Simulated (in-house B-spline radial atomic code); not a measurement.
The lawrencium ion Lr²⁹⁺: [Xe] 4f14 5d6

Level of theory: Dirac-Kohn-Sham relativistic LDA, spherical fractional occupations, Fermi nucleus of rms radius 5.94651 fm; calculated with a radial B-spline atomic code at the basis-set limit.

Z_r = [3n² - l(l+1)]/(2<r>); Z_e = n√(-2ε); the last column is Slater's effective charge. Values are occupation-weighted means over j. An effective charge above Z reflects the relativistic contraction of the inner shells.

```tsv
shell	electrons	ε (eV)	<r> (bohr)	Z_r	Z_e	Slater
1s	2	-152780	0.0115	130.42	105.97	102.70
2s	2	-30533	0.04731	126.83	94.74	98.85
2p	6	-25169	0.04542	110.08	86.02	98.85
3s	2	-8588.2	0.1239	109.00	75.37	91.75
3p	6	-7105.5	0.1293	96.65	68.56	91.75
3d	10	-5738.9	0.1202	87.34	61.61	81.85
4s	2	-2904.2	0.2655	90.39	58.44	75.25
4p	6	-2409.8	0.2876	79.97	53.23	75.25
4d	10	-1903.6	0.299	70.24	47.31	63.85
4f	14	-1449.6	0.2855	63.04	41.29	52.45
5s	2	-1248.6	0.5171	72.52	47.90	45.35
5p	6	-1071.4	0.568	64.26	44.37	45.35
5d	6	-879.78	0.6215	55.51	40.21	33.25
```

The least bound orbital is 5d5/2 at -870.5 eV, and it is also the most diffuse (<r> = 0.6282 bohr).

Spin-orbit splittings of the orbital energies (j = l + 1/2 above j = l - 1/2 when positive): 2p 6707 eV, 3p 1595 eV, 3d 301.5 eV, 4p 444.9 eV, 4d 78.69 eV, 4f 22.7 eV, 5p 135.4 eV, 5d 23.19 eV.

For the 1s electron the small component carries 16.5 % of the norm, the zero-frequency Breit interaction raises the level by 757.6 eV, self-energy by 558.8 eV, and vacuum polarisation lowers it by 166.9 eV.

Run time: the calculation behind this took 1.8 s of wall time on one thread (processor not recorded).
